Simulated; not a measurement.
The numbers below are computed, except where a source is named.
Q: Species: Np. Configuration: [Rn] 5f4 6d1 7s2. Code: a radial shooting solver on a logarithmic mesh with Libxc functionals. Model: scalar-relativistic Kohn-Sham, exchange-only B88, spin-polarised, spherical densities, point nucleus; open shells are filled with parallel spins first (spin-orbit coupling, left out, can overturn this in heavy ions). Some entries of the table are withheld. Estimate them.

| orbital | occ. | eigenvalue (hartree) | r(max) (bohr) | <1/r> (bohr^-1) |
|---|---|---|---|---|
| 1s down | 1 | -4381.948 | 0.007952 | 125.5 |
| 1s up | 1 | -4381.948 | 0.007952 | 125.5 |
| 2s up | 1 | -822.6987 | 0.04745 | 29.57 |
| 2s down | 1 | -822.6981 | 0.04745 | 29.57 |
| 2p up | 3 | -680.3297 | 0.04071 | 24.49 |
| 2p down | 3 | -680.3292 | 0.04071 | 24.49 |
| 3s up | 1 | -208.4506 | 0.1344 | 10.88 |
| 3s down | 1 | -208.4366 | 0.1344 | 10.88 |
| 3p up | 3 | -169.0642 | 0.1376 | 9.458 |
| 3p down | 3 | -169.0496 | 0.1375 | 9.458 |
| 3d up | 5 | -135.6030 | 0.1125 | 8.764 |
| 3d down | 5 | -135.5915 | 0.1125 | 8.765 |
| 4s up | 1 | -53.45643 | 0.2992 | 4.751 |
| 4s down | 1 | -53.44680 | 0.2992 | 4.750 |
| 4p up | 3 | -40.60480 | 0.3205 | 4.163 |
| 4p down | 3 | -40.59668 | 0.3205 | 4.162 |
| 4d up | 5 | -27.91396 | 0.3234 | 3.760 |
| 4d down | 5 | -27.90500 | 0.3235 | 3.760 |
| 4f up | 7 | -14.53453 | 0.2803 | 3.418 |
| 4f down | 7 | -14.52046 | 0.2804 | 3.418 |
| 5s up | 1 | -11.95430 | 0.6204 | 2.147 |
| 5s down | 1 | -11.90387 | 0.6197 | 2.153 |
| 5p up | 3 | -7.96750 | 0.6905 | 1.847 |
| 5p down | 3 | -7.90005 | 0.6893 | 1.853 |
| 5d up | 5 | -3.83458 | 0.7798 | 1.534 |
| 5d down | 5 | -3.74898 | 0.7776 | 1.540 |
| 6s up | 1 | -1.83786 | 1.316 | 0.9202 |
| 6s down | 1 | -1.73813 | 1.317 | 0.9157 |
| 6p up | 3 | -0.87931 | 1.575 | 0.7272 |
| 6p down | 3 | -0.79341 | 1.582 | 0.7188 |
| 5f up | 4 | (1) | 1.022 | 0.9590 |
| 7s up | 1 | -0.14829 | 3.375 | 0.3158 |
| 7s down | 1 | -0.11549 | 3.543 | 0.2934 |
| 6d up | 1 | -0.07514 | 2.354 | (2) |
| 5f down | 0 | (3) | 1.018 | 0.9431 |
| 7p up | 0 | -0.03145 | 4.995 | 0.1962 |
| 6d down | 0 | -0.02915 | 2.473 | (4) |

A: 
(1) 5f up eigenvalue (hartree): -0.15553
(2) 6d up <1/r> (bohr^-1): 0.4072
(3) 5f down eigenvalue (hartree): -0.06030
(4) 6d down <1/r> (bohr^-1): 0.3527

Timing: the calculation behind this took 0.43 s of wall time on one thread (processor not recorded).
